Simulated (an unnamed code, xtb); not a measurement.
Ranking isomers of CH2AlBrTe

4 gas-phase structures of CH2AlBrTe, found in a search over its isomers (lower ones may exist). Each was relaxed with GFN2-xTB:

A. `[Br][AlH][CH]=[Te]`, a singlet
B. the triplet with the links of `[Br][Al]1[CH2][Te]1`
C. a singlet given by its coordinates
D. a singlet given by its coordinates

D (Å):

```tsv
atom	x (Å)	y (Å)	z (Å)
C	0.0599	-2.8094	1.2363
Al	-0.8756	-1.1618	1.6623
Br	-1.2971	0.3040	3.3188
Te	-1.0808	-1.9888	-0.6693
H	1.1110	-2.8781	0.9703
H	-0.3214	-3.8085	1.4269
```

Close contacts (Å): C1–Al2 1.94, C1–Te4 2.37, Al2–Br3 2.25, Al2–Te4 2.48, C1–H5 1.09, C1–H6 1.09.

C (Å):

```json
{"atom": "C", "x (Å)": "-0.7595", "y (Å)": "-1.6868", "z (Å)": "2.3843"}
{"atom": "Al", "x (Å)": "-0.1334", "y (Å)": "-1.9821", "z (Å)": "0.5397"}
{"atom": "Br", "x (Å)": "2.0516", "y (Å)": "-2.3679", "z (Å)": "0.1633"}
{"atom": "Te", "x (Å)": "-1.4632", "y (Å)": "-3.5853", "z (Å)": "2.2505"}
{"atom": "H", "x (Å)": "-1.0314", "y (Å)": "-1.6676", "z (Å)": "-0.6515"}
{"atom": "H", "x (Å)": "-0.9435", "y (Å)": "-1.1513", "z (Å)": "3.3097"}
```

Close contacts (Å): C1–Al2 1.97, C1–Te4 2.03, Al2–Br3 2.25, Al2–Te4 2.70, C1–H6 1.08, Al2–H5 1.52.

Problem. Make a reasoned guess at their ranking by r2SCAN-D4/def2-SVP single-point energy.

Solution. Calculated order at r2SCAN-D4/def2-SVP: D (0.0), C (30.0), B (34.3), A (35.3) kcal/mol. Less than 1 kcal/mol parts B and A, so the order within that pair means little.

Energies above the lowest of each column, in kcal/mol; the last columns are at BLYP-D3(BJ)/def2-SVP geometries and were run for some of them only (a dash: not run or not comparable):

```tsv
structure	GFN2-xTB	HF/STO-3G	r2SCAN-D4/def2-SVP	BLYP-D3(BJ)/def2-SVP	CCSD(T)/def2-SVP + ΔMP2/def2-TZVPP
D	0.0	0.0	0.0	0.0	0.0
C	13.7	31.8	30.0	23.7	24.4
B	–	31.9	34.3	–	–
A	19.5	33.5	35.3	–	–
```

Every level run on D puts it lowest or level with the lowest. Some further structures that were screened fall inside this span and aren't listed. Flexible structures stand in one conformer each, not always the lowest. Frequencies (BLYP-D3(BJ)/def2-SVP) were run for C, D alone. GFN2-xTB has no spin polarisation and isn't compared across spin states. Open shells are spin-unrestricted. Atoms past krypton carry core potentials in the def2 sets, without spin–orbit terms. ΔMP2 is the change of the MP2 energy from the smaller to the larger basis.

Programs: unnamed code, xtb 6.7.1.

Wall-clock times with 6 atoms in the input: unnamed code (16 runs), 1.2 to 88 s each. They ran on one thread of Arm Neoverse V1. Each time covers all that its run computed. The hosts were shared with other jobs. The unnamed code was a development build.
